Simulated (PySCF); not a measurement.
PySCF input file for C2H11NSi3, SMILES [SiH3][C@@H]1[SiH2]CN1[SiH3], PBE/def2-TZVP. Geometry: PBE-D3(BJ)/def2-SVP. The structure was generated by enumeration; whether it is a known compound was not checked.

```python
import numpy as np
from pyscf import gto, scf, dft, lo
from pyscf.data import radii

mol = gto.M(
    atom='''
    Si   -1.66684841   -1.18854499    0.83095307
    C    -0.52035743    0.30133068    0.55344890
    Si   -0.99150618    1.51545072   -0.86229354
    C     0.82054903    1.04488416   -1.26314649
    N     0.72978266    0.01021725   -0.20575756
    Si    2.12648793   -0.85146855    0.41460163
    H    -1.04609536   -2.23975085    1.71241915
    H    -2.93544431   -0.70618345    1.48861673
    H    -2.00428438   -1.81444756   -0.49495267
    H    -0.35824375    0.85326555    1.51357989
    H    -2.03092163    1.01061072   -1.82553085
    H    -1.30184384    2.94176499   -0.49781269
    H     1.55321992    1.86099187   -1.04839283
    H     1.04924914    0.63540536   -2.27107213
    H     1.64070448   -2.03465341    1.20358406
    H     2.95246298   -1.29227110   -0.76311549
    H     3.01770194   -0.01966248    1.31550892
    ''',
    basis='def2-TZVP',
    charge=0,
    spin=0,
    max_memory=1600,
    verbose=4,
)
mf = dft.RKS(mol, xc='pbe').density_fit(auxbasis='def2-universal-jkfit')
mf.grids.level = 3
mf.conv_tol = 1e-10
mf.max_cycle = 100
mf.kernel()
mf.analyze()

# [left out here: the lines that compute and print the populations, bond orders and multipoles]
```

Log of the run:

```
[...]
pop of  0 Si 3px          0.79417
pop of  0 Si 3py          0.78574
pop of  0 Si 3pz          0.85036
pop of  0 Si 4px          0.00658
pop of  0 Si 4py          0.00646
pop of  0 Si 4pz          0.00711
pop of  0 Si 5px          0.00090
pop of  0 Si 5py          0.00081
pop of  0 Si 5pz          0.00057
pop of  0 Si 6px          0.00009
pop of  0 Si 6py          0.00010
pop of  0 Si 6pz          0.00007
pop of  0 Si 3dxy         0.00608
pop of  0 Si 3dyz         0.00641
pop of  0 Si 3dz^2        0.00407
pop of  0 Si 3dxz         0.00502
pop of  0 Si 3dx2-y2      0.00305
pop of  0 Si 4dxy         0.00125
pop of  0 Si 4dyz         0.00230
pop of  0 Si 4dz^2        0.00073
pop of  0 Si 4dxz         0.00139
pop of  0 Si 4dx2-y2      0.00135
pop of  0 Si 4f-3         0.00019
pop of  0 Si 4f-2         0.00056
pop of  0 Si 4f-1         0.00042
pop of  0 Si 4f+0         0.00024
pop of  0 Si 4f+1         0.00016
pop of  0 Si 4f+2         0.00059
pop of  0 Si 4f+3         0.00034
pop of  1 C 1s            1.99986
pop of  1 C 2s            1.10062
pop of  1 C 3s            0.00104
pop of  1 C 4s            0.00277
pop of  1 C 5s            0.00028
pop of  1 C 2px           0.99285
pop of  1 C 2py           1.18657
pop of  1 C 2pz           1.11722
pop of  1 C 3px           0.00201
pop of  1 C 3py           0.00153
pop of  1 C 3pz           0.00208
pop of  1 C 4px           0.00061
pop of  1 C 4py           0.00073
pop of  1 C 4pz           0.00055
pop of  1 C 3dxy          0.00208
pop of  1 C 3dyz          0.00175
pop of  1 C 3dz^2         0.00128
pop of  1 C 3dxz          0.00160
pop of  1 C 3dx2-y2       0.00114
pop of  1 C 4dxy          0.00015
pop of  1 C 4dyz          0.00037
pop of  1 C 4dz^2         0.00027
pop of  1 C 4dxz          0.00029
pop of  1 C 4dx2-y2       0.00030
pop of  1 C 4f-3          0.00016
pop of  1 C 4f-2          0.00030
pop of  1 C 4f-1          0.00076
pop of  1 C 4f+0          0.00014
pop of  1 C 4f+1          0.00007
pop of  1 C 4f+2          0.00011
pop of  1 C 4f+3          0.00026
pop of  2 Si 1s           1.99998
pop of  2 Si 2s           1.99956
pop of  2 Si 3s           1.09864
pop of  2 Si 4s           0.00325
pop of  2 Si 5s           0.00030
pop of  2 Si 2px          1.99978
pop of  2 Si 2py          1.99978
pop of  2 Si 2pz          1.99978
pop of  2 Si 3px          0.74142
pop of  2 Si 3py          0.79583
pop of  2 Si 3pz          0.72793
pop of  2 Si 4px          0.00675
pop of  2 Si 4py          0.00661
pop of  2 Si 4pz          0.00598
pop of  2 Si 5px          0.00075
pop of  2 Si 5py          0.00058
pop of  2 Si 5pz          0.00055
pop of  2 Si 6px          0.00010
pop of  2 Si 6py          0.00009
pop of  2 Si 6pz          0.00009
pop of  2 Si 3dxy         0.00335
pop of  2 Si 3dyz         0.00578
pop of  2 Si 3dz^2        0.00379
pop of  2 Si 3dxz         0.00616
pop of  2 Si 3dx2-y2      0.00683
pop of  2 Si 4dxy         0.00113
pop of  2 Si 4dyz         0.00085
pop of  2 Si 4dz^2        0.00109
pop of  2 Si 4dxz         0.00200
pop of  2 Si 4dx2-y2      0.00234
pop of  2 Si 4f-3         0.00058
pop of  2 Si 4f-2         0.00025
pop of  2 Si 4f-1         0.00040
pop of  2 Si 4f+0         0.00027
pop of  2 Si 4f+1         0.00020
pop of  2 Si 4f+2         0.00057
pop of  2 Si 4f+3         0.00050
pop of  3 C 1s            1.99986
pop of  3 C 2s            1.07316
pop of  3 C 3s            0.00165
pop of  3 C 4s            0.00193
pop of  3 C 5s            0.00017
pop of  3 C 2px           1.19642
pop of  3 C 2py           1.01937
pop of  3 C 2pz           1.02545
pop of  3 C 3px           0.00225
pop of  3 C 3py           0.00313
pop of  3 C 3pz           0.00239
pop of  3 C 4px           0.00045
pop of  3 C 4py           0.00048
pop of  3 C 4pz           0.00047
pop of  3 C 3dxy          0.00098
pop of  3 C 3dyz          0.00168
pop of  3 C 3dz^2         0.00231
pop of  3 C 3dxz          0.00142
pop of  3 C 3dx2-y2       0.00183
pop of  3 C 4dxy          0.00033
pop of  3 C 4dyz          0.00023
pop of  3 C 4dz^2         0.00017
pop of  3 C 4dxz          0.00026
pop of  3 C 4dx2-y2       0.00031
pop of  3 C 4f-3          0.00028
pop of  3 C 4f-2          0.00008
pop of  3 C 4f-1          0.00061
pop of  3 C 4f+0          0.00033
pop of  3 C 4f+1          0.00016
pop of  3 C 4f+2          0.00004
pop of  3 C 4f+3          0.00032
pop of  4 N 1s            1.99990
pop of  4 N 2s            1.30873
pop of  4 N 3s            0.00195
pop of  4 N 4s            0.00104
pop of  4 N 5s            0.00009
pop of  4 N 2px           1.26797
pop of  4 N 2py           1.46706
pop of  4 N 2pz           1.32962
pop of  4 N 3px           0.00289
pop of  4 N 3py           0.00886
pop of  4 N 3pz           0.00628
pop of  4 N 4px           0.00071
pop of  4 N 4py           0.00035
pop of  4 N 4pz           0.00029
pop of  4 N 3dxy          0.00168
pop of  4 N 3dyz          0.00142
pop of  4 N 3dz^2         0.00045
pop of  4 N 3dxz          0.00090
pop of  4 N 3dx2-y2       0.00076
pop of  4 N 4dxy          0.00020
pop of  4 N 4dyz          0.00021
pop of  4 N 4dz^2         0.00015
pop of  4 N 4dxz          0.00016
pop of  4 N 4dx2-y2       0.00025
pop of  4 N 4f-3          0.00028
pop of  4 N 4f-2          0.00030
pop of  4 N 4f-1          0.00020
pop of  4 N 4f+0          0.00010
pop of  4 N 4f+1          0.00006
pop of  4 N 4f+2          0.00030
pop of  4 N 4f+3          0.00021
pop of  5 Si 1s           1.99998
pop of  5 Si 2s           1.99956
pop of  5 Si 3s           1.07968
pop of  5 Si 4s           0.00359
pop of  5 Si 5s           0.00029
pop of  5 Si 2px          1.99978
pop of  5 Si 2py          1.99979
pop of  5 Si 2pz          1.99979
pop of  5 Si 3px          0.69799
pop of  5 Si 3py          0.78521
pop of  5 Si 3pz          0.83445
pop of  5 Si 4px          0.00783
pop of  5 Si 4py          0.00757
pop of  5 Si 4pz          0.00794
pop of  5 Si 5px          0.00115
pop of  5 Si 5py          0.00092
pop of  5 Si 5pz          0.00067
pop of  5 Si 6px          0.00013
pop of  5 Si 6py          0.00009
pop of  5 Si 6pz          0.00008
pop of  5 Si 3dxy         0.00971
pop of  5 Si 3dyz         0.00617
pop of  5 Si 3dz^2        0.00383
pop of  5 Si 3dxz         0.01211
pop of  5 Si 3dx2-y2      0.00863
pop of  5 Si 4dxy         0.00146
pop of  5 Si 4dyz         0.00184
pop of  5 Si 4dz^2        0.00036
pop of  5 Si 4dxz         0.00223
pop of  5 Si 4dx2-y2      0.00102
pop of  5 Si 4f-3         0.00030
pop of  5 Si 4f-2         0.00109
pop of  5 Si 4f-1         0.00011
pop of  5 Si 4f+0         0.00014
pop of  5 Si 4f+1         0.00032
pop of  5 Si 4f+2         0.00051
pop of  5 Si 4f+3         0.00011
pop of  6 H 1s            1.07119
pop of  6 H 2s            0.00270
pop of  6 H 3s            0.00065
pop of  6 H 2px           0.00062
pop of  6 H 2py           0.00147
pop of  6 H 2pz           0.00105
pop of  7 H 1s            1.07544
pop of  7 H 2s            0.00305
pop of  7 H 3s            0.00065
pop of  7 H 2px           0.00215
pop of  7 H 2py           0.00036
pop of  7 H 2pz           0.00057
pop of  8 H 1s            1.07262
pop of  8 H 2s            0.00329
pop of  8 H 3s            0.00055
pop of  8 H 2px           0.00015
pop of  8 H 2py           0.00053
pop of  8 H 2pz           0.00245
pop of  9 H 1s            0.88305
pop of  9 H 2s            0.00409
pop of  9 H 3s            0.00263
pop of  9 H 2px           0.00033
pop of  9 H 2py           0.00035
pop of  9 H 2pz           0.00052
pop of  10 H 1s           1.07067
pop of  10 H 2s           0.00319
pop of  10 H 3s           0.00057
pop of  10 H 2px          0.00143
pop of  10 H 2py          0.00045
pop of  10 H 2pz          0.00129
pop of  11 H 1s           1.07073
pop of  11 H 2s           0.00328
pop of  11 H 3s           0.00054
pop of  11 H 2px          0.00015
pop of  11 H 2py          0.00280
pop of  11 H 2pz          0.00024
pop of  12 H 1s           0.88877
pop of  12 H 2s           0.00403
pop of  12 H 3s           0.00256
pop of  12 H 2px          0.00048
pop of  12 H 2py          0.00039
pop of  12 H 2pz          0.00021
pop of  13 H 1s           0.87341
pop of  13 H 2s           0.00361
pop of  13 H 3s           0.00258
pop of  13 H 2px          0.00019
pop of  13 H 2py          0.00026
pop of  13 H 2pz          0.00048
pop of  14 H 1s           1.07540
pop of  14 H 2s           0.00278
pop of  14 H 3s           0.00072
pop of  14 H 2px          0.00049
pop of  14 H 2py          0.00205
pop of  14 H 2pz          0.00095
pop of  15 H 1s           1.07904
pop of  15 H 2s           0.00295
pop of  15 H 3s           0.00079
pop of  15 H 2px          0.00097
pop of  15 H 2py          0.00029
pop of  15 H 2pz          0.00223
pop of  16 H 1s           1.10408
pop of  16 H 2s           0.00378
pop of  16 H 3s           0.00185
pop of  16 H 2px          0.00111
pop of  16 H 2py          0.00151
pop of  16 H 2pz          0.00124
 [note: PySCF takes these on meta-Lowdin orbitals]
 ** Mulliken atomic charges  **
charge of    0Si =      0.40692
charge of    1C =     -0.41977
charge of    2Si =      0.57614
charge of    3C =     -0.33852
charge of    4N =     -0.40337
charge of    5Si =      0.52354
charge of    6H =     -0.07768
charge of    7H =     -0.08221
charge of    8H =     -0.07957
charge of    9H =      0.10904
charge of   10H =     -0.07760
charge of   11H =     -0.07775
charge of   12H =      0.10357
charge of   13H =      0.11949
charge of   14H =     -0.08239
charge of   15H =     -0.08627
charge of   16H =     -0.11358
Dipole moment(X, Y, Z, Debye):  0.05888,  1.22608, -0.36359
Mulliken charges [ 0.1183 -0.1725  0.1805 -0.2609 -0.136   0.1569 -0.0212 -0.0327 -0.0238
  0.0932 -0.0112 -0.0172  0.1041  0.119  -0.0222 -0.0292 -0.0452] spin [0. 0. 0. 0. 0. 0. 0. 0. 0. 0. 0. 0. 0. 0. 0. 0. 0.]
lowdin charges [ 0.2243 -0.4817  0.3256 -0.3865 -0.0027  0.1716 -0.0305 -0.0295 -0.0274
  0.1431 -0.0219 -0.0293  0.1239  0.1264 -0.0286 -0.0322 -0.0447] spin [0. 0. 0. 0. 0. 0. 0. 0. 0. 0. 0. 0. 0. 0. 0. 0. 0.]
meta_lowdin charges [ 0.4069 -0.4198  0.5761 -0.3385 -0.4034  0.5235 -0.0777 -0.0822 -0.0796
  0.109  -0.0776 -0.0777  0.1036  0.1195 -0.0824 -0.0863 -0.1136] spin [0. 0. 0. 0. 0. 0. 0. 0. 0. 0. 0. 0. 0. 0. 0. 0. 0.]
IAO charges [ 0.5388 -0.53    0.7212 -0.4252 -0.488   0.6682 -0.1038 -0.1095 -0.1061
  0.135  -0.1037 -0.1046  0.1295  0.1469 -0.1107 -0.1146 -0.1435] spin [0. 0. 0. 0. 0. 0. 0. 0. 0. 0. 0. 0. 0. 0. 0. 0. 0.]
bond order Si1-C2: Mayer 1.005, Wiberg (Lowdin) 1.169
bond order Si1-Si3: Mayer 0.060, Wiberg (Lowdin) 0.166
bond order C2-Si3: Mayer 0.959, Wiberg (Lowdin) 1.036
bond order C2-C4: Mayer -0.014, Wiberg (Lowdin) 0.227
bond order Si3-C4: Mayer 0.980, Wiberg (Lowdin) 1.090
bond order Si1-N5: Mayer 0.027, Wiberg (Lowdin) 0.131
bond order C2-N5: Mayer 0.925, Wiberg (Lowdin) 1.224
bond order Si3-N5: Mayer 0.051, Wiberg (Lowdin) 0.290
bond order C4-N5: Mayer 0.974, Wiberg (Lowdin) 1.263
bond order C2-Si6: Mayer 0.040, Wiberg (Lowdin) 0.164
bond order C4-Si6: Mayer 0.043, Wiberg (Lowdin) 0.177
bond order N5-Si6: Mayer 1.150, Wiberg (Lowdin) 1.337
bond order Si1-H7: Mayer 0.937, Wiberg (Lowdin) 0.947
bond order Si1-H8: Mayer 0.937, Wiberg (Lowdin) 0.944
bond order Si1-H9: Mayer 0.942, Wiberg (Lowdin) 0.948
bond order C2-H10: Mayer 0.888, Wiberg (Lowdin) 0.821
bond order Si3-H11: Mayer 0.928, Wiberg (Lowdin) 0.925
bond order Si3-H12: Mayer 0.929, Wiberg (Lowdin) 0.933
bond order C4-H13: Mayer 0.924, Wiberg (Lowdin) 0.878
bond order C4-H14: Mayer 0.940, Wiberg (Lowdin) 0.889
bond order Si6-H15: Mayer 0.937, Wiberg (Lowdin) 0.946
bond order Si6-H16: Mayer 0.939, Wiberg (Lowdin) 0.951
bond order Si6-H17: Mayer 0.911, Wiberg (Lowdin) 0.956
dipole / D [ 0.0589  1.2261 -0.3636] traceless quadrupole (Buckingham) / D A [[-2.4367 -0.4876 -0.9675]
 [-0.4876  0.3742 -0.6332]
 [-0.9675 -0.6332  2.0626]]
ESP charges [ 0.0363 -0.0648  0.2245 -0.2458 -0.1077  0.1557 -0.0228 -0.0303 -0.0262
  0.0921 -0.04   -0.055   0.1045  0.1101 -0.0289 -0.0418 -0.06  ]
```

Self-consistency was reached.

Cost: around 120 core-seconds (rough).
